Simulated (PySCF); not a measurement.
C₆H₁₁P₃.
Atom-mapped SMILES: `[PH2:1][CH2:2]/[P:3]=[P:4]\[C:5]1=[CH:6][CH2:7][CH2:8][CH2:9]1` (hydrogens: H10, H11 on P1; H12, H13 on C2; H14 on C6; H15, H16 on C7; H17, H18 on C8; H19, H20 on C9)

The same species was optimised twice, with GFN2-xTB and with PBE0-D3(BJ)/def2-SVP (PySCF), and the same property calculations (PySCF, gas phase) were run on both structures.

```csv
coordinate,GFN2-xTB,PBE0-D3(BJ)/def2-SVP,change
C2–P3 (Å),1.869,1.849,-0.020
C5=C6 (Å),1.331,1.346,+0.015
C5–C9 (Å),1.510,1.517,+0.007
P1–C2 (Å),1.864,1.869,+0.005
C6–C7 (Å),1.499,1.503,+0.004
P4–C5 (Å),1.815,1.817,+0.002
C8–C9 (Å),1.534,1.536,+0.002
C7–C8 (Å),1.537,1.536,-0.001
P3=P4 (Å),2.040,2.039,-0.001
P3–P4–C5 (°),105.5,107.0,+1.5
C2–P3–P4 (°),107.9,109.2,+1.3
P1–C2–P3 (°),112.6,113.6,+1.0
C6–C5–C9 (°),111.1,110.5,-0.6
C6–C7–C8 (°),103.0,102.8,-0.2
P4–C5–C6 (°),127.5,127.7,+0.2
C7–C8–C9 (°),104.8,105.0,+0.2
C5–C9–C8 (°),102.9,102.8,-0.1
P1–C2–P3–P4 (°),-99,-95,+4
P3–P4–C5–C6 (°),-80,-77,+3
```

Rotational constants: A = 1233, B = 778.7, C = 571.0 MHz (GFN2-xTB) against A = 1256, B = 735.1, C = 555.0 MHz (PBE0-D3(BJ)/def2-SVP). Point groups within 0.08 Å: C1 and C1. Atoms that the bonding makes alike are paired by their places after alignment.

On the GFN2-xTB structure: HOMO (eV) -6.79 [PBE0/pcSseg-1]; LUMO (eV) -2.50 [PBE0/pcSseg-1]; dipole (D) 2.31 [PBE0/pcSseg-1]; GIAO shielding of P1 (ppm) 473.8 [PBE0/pcSseg-1]; GIAO shielding of C2 (ppm) 161.5 [PBE0/pcSseg-1]; GIAO shielding of P3 (ppm) -243.6 [PBE0/pcSseg-1]; GIAO shielding of P4 (ppm) -189.0 [PBE0/pcSseg-1]; GIAO shielding of C5 (ppm) 30.2 [PBE0/pcSseg-1]; GIAO shielding of C6 (ppm) 43.2 [PBE0/pcSseg-1]; GIAO shielding of C7 (ppm) 148.2 [PBE0/pcSseg-1]; GIAO shielding of C8 (ppm) 160.4 [PBE0/pcSseg-1].

What do these properties become on the PBE0-D3(BJ)/def2-SVP structure?

```csv
property,level,on GFN2-xTB,on PBE0-D3(BJ)/def2-SVP,change
HOMO (eV),PBE0/pcSseg-1,-6.79,-6.71,+0.08
LUMO (eV),PBE0/pcSseg-1,-2.50,-2.50,0.00
dipole (D),PBE0/pcSseg-1,2.31,2.39,+0.08
"energy, GFN2-xTB geometry as zero (kcal/mol)",PBE0/pcSseg-1,0.0,-1.5,-1.5
GIAO shielding of P1 (ppm),PBE0/pcSseg-1,473.8,448.8,-25.0
GIAO shielding of C2 (ppm),PBE0/pcSseg-1,161.5,161.7,+0.2
GIAO shielding of P3 (ppm),PBE0/pcSseg-1,-243.6,-235.7,+7.9
GIAO shielding of P4 (ppm),PBE0/pcSseg-1,-189.0,-175.8,+13.2
GIAO shielding of C5 (ppm),PBE0/pcSseg-1,30.2,27.6,-2.6
GIAO shielding of C6 (ppm),PBE0/pcSseg-1,43.2,39.7,-3.5
GIAO shielding of C7 (ppm),PBE0/pcSseg-1,148.2,146.7,-1.5
GIAO shielding of C8 (ppm),PBE0/pcSseg-1,160.4,158.3,-2.1
```

The heavy atoms differ by 0.090 Å rms after alignment. Among bonds between heavy atoms C2–P3 changes most (-0.020 Å). Changes are differences of the printed values. Neither structure is proved a minimum here.

Wall times with 20 atoms in the input: PBE0/pcSseg-1 NMR shielding (2 runs), 82 s to 2.4 min each; PBE0-D3(BJ)/def2-SVP geometry optimisation, 5 min. They ran on one thread (processor not recorded). Each time covers all that its run computed.
